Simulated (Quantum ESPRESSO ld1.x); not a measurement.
Species: Md16+. Configuration: [Hg] 5f5 (the NIST ground configuration). All-electron calculation, Dirac Kohn-Sham, PBEsol, spin-unpolarised, spherical densities, point nucleus; open shells fill j = l - 1/2 first. Program: ld1.x of Quantum ESPRESSO 7.5.

Radial electron density D(r) = 4 pi r^2 rho(r):

| r (bohr) | D(r) (e/bohr) |
|---|---|
| 0.001759 | 73.20 |
| 0.002327 | 95.11 |
| 0.003079 | 119.1 |
| 0.004074 | 142.1 |
| 0.00539 | 159.7 |
| 0.007132 | 166.7 |
| 0.009437 | 161.3 |
| 0.01249 | 148.9 |
| 0.01652 | 143.6 |
| 0.02186 | 158.8 |
| 0.02892 | 187.8 |
| 0.03827 | 199.6 |
| 0.05063 | 178.3 |
| 0.067 | 164.0 |
| 0.08864 | 189.3 |
| 0.1173 | 190.6 |
| 0.1552 | 140.8 |
| 0.207 | 136.3 |
| 0.2739 | 144.4 |
| 0.3624 | 88.97 |
| 0.4794 | 53.96 |
| 0.6344 | 48.60 |
| 0.8394 | 29.40 |
| 1.111 | 10.47 |
| 1.469 | 1.958 |
| 1.944 | 0.1325 |
| 2.572 | 0.002017 |

D(r) has 4 maxima, at r = 0.00725, 0.0365, 0.103, 0.251 bohr, and minima at 0.0157, 0.0644, 0.181 bohr, inside which lie 2.13, 10.78, 30.25 electrons.

Cost: the run behind this needed 2.4 s of wall time on one thread (processor not recorded).
